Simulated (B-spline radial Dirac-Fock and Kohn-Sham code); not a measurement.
Calculated with a B-spline atomic structure program, using ΔSCF Dirac-Fock with Breit, self-energy and vacuum polarisation, finite nucleus, configuration average. Free neutral atoms.

Question: Order these X-ray lines by photon energy, lowest first.
A. Pr Mγ
B. Br Lβ4
C. Rb Lβ1
D. Pa Mζ2
E. Fr Mζ2
F. Ge Lη

Answer: F (1064.2 eV), A (1127.8 eV), B (1595.4 eV), C (1754.1 eV), E (2122.6 eV), D (2381.2 eV).
